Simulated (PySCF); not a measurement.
Give a GFN2-xTB geometry of `C=N[Si@H](F)OCC`.

```
atom  x, y, z in Å
C1     2.8355    0.8763    0.7377
N2     1.8204    0.1664    0.8860
Si3    1.0826   -1.1232    0.0141
F4     1.7179   -1.4701   -1.4211
O5    -0.4032   -0.7019   -0.4234
C6    -1.4555   -0.1741    0.3387
C7    -2.4188    0.5656   -0.5767
H8     3.5381    0.7909   -0.0958
H9     3.0595    1.6423    1.4777
H10    1.1967   -2.3035    0.8458
H11   -1.9667   -1.0014    0.8458
H12   -1.0585    0.5036    1.1017
H13   -3.2374    0.9822    0.0035
H14   -1.8958    1.3699   -1.0874
H15   -2.8190   -0.1150   -1.3232
```

Any rigid rotation of these coordinates is as good. Atoms count from 1 in this order. Si3 (fluorine-bound silicon) is distorted tetrahedral (angles from 100.3° to 116.4°).

Bonds between heavy atoms (Å): C1=N2 1.247, N2–Si3 1.723, Si3–F4 1.607, Si3–O5 1.605, O5–C6 1.402, C6–C7 1.521.

The geometry is computed with GFN2-xTB (gas phase).

Point group: C1 (no symmetry element, even within 0.4 Å). Whether it is a minimum is left open (no frequencies). One conformer, not necessarily the lowest (C1–N2–Si3–F4 -7°, N2–Si3–O5–C6 -51°, Si3–O5–C6–C7 157°).

Time and hardware: the PBE0/pcSseg-1 NMR shielding run behind this (15 atoms in its input) took 50 s on one thread of Arm Neoverse N1, with a peak memory of 0.77 GiB. The host was shared, so the time is rough.
